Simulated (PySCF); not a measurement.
Isomers C₃H₁₁NOSi₂:

A. `InChI=1S/C3H11NOSi2/c1-3(5)7(2,4)6/h4H2,1-2,6H3/t7-/m1/s1`
B. SMILES O[Si@@H]1C[SiH2]CCN1
C. `C=C(C)[Si@H](N)O[SiH3]`

Spectrum 1. 1H NMR (500 MHz, computed): δ 5.04 (m, 1H), 4.53 (m, 1H), 4.25 (m, 1H), 3.39 (m, 1H), 3.36 (m, 1H), 1.35 (br s, 1H), 0.96 (m, 1H), 0.95 (br s, 1H), 0.70 (m, 1H), -0.12 (m, 1H), -0.16 (m, 1H). 13C{1H} NMR (computed): δ 43.2 (CH2), 15.5 (CH2), -1.0 (CH2).

Spectrum 2. 1H NMR (500 MHz, computed): δ 3.26 (s, 3H), 2.39 (s, 3H), 0.53 (s, 3H), 0.29 (br s, 2H). 13C{1H} NMR (computed): δ 247.4 (C), 39.7 (CH3), 4.0 (CH3).

Spectrum 3. 1H NMR (500 MHz, computed): δ 6.02 (br s, 1H), 5.59 (br s, 1H), 5.37 (s, 1H), 5.23 (s, 3H), 1.87 (s, 3H), 0.60 (br s, 2H). 13C{1H} NMR (computed): δ 153.0 (C), 131.2 (CH2), 23.7 (CH3).

How the numbers were obtained: GFN2-xTB structure, PBE0/pcSseg-1 with gauge-including orbitals, in PySCF 2.14.0 with density-fitted response routines (one averaged value for each set of equivalent atoms, gas phase, one computed conformer, no relativistic terms).

Scale: TMS for 1H and 13C (reference shieldings calculated alike). Where no couplings were computed, multiplicities follow the n + 1 count of equivalent neighbours, and m marks all less simple cases (inequivalent or close neighbours, rings, F or P nearby). Shifts are as computed. Against solution values, carbons near 30 ppm lie about +3 ppm off and those near 130 ppm about +5 ppm. Of 1309 compounds with measured shifts, 239 miss one by over three times the rms of a fit or turn the order of signals round; such compounds aren't used in these exercises. OH and NH positions are gas-phase values without hydrogen bonding to other molecules.

Match each spectrum to its structure.

Results:

1–B, 2–A, 3–C.

- Spectrum 1 (B): 3 13C signals; δC 43.2 is an sp3 CH2 bonded to N; δC -1.0 is an sp3 CH2 bonded to 2 Si.
- Spectrum 2 (A): 3 13C signals; δC 39.7 is a methyl carbon α to a carbonyl; δC 4.0 is a methyl carbon bonded to Si.
- Spectrum 3 (C): 3 13C signals; δC 153.0 is a fully substituted alkene carbon; δC 131.2 is a terminal =CH2 carbon.

Run times: 3 timed runs behind this (PBE0/pcSseg-1 NMR shielding; inputs of 18 atoms) needed 34 to 61 s of wall time each, on one thread of Arm Neoverse N1 or Arm Neoverse V1. The hosts were shared with other jobs, which can slow a run.
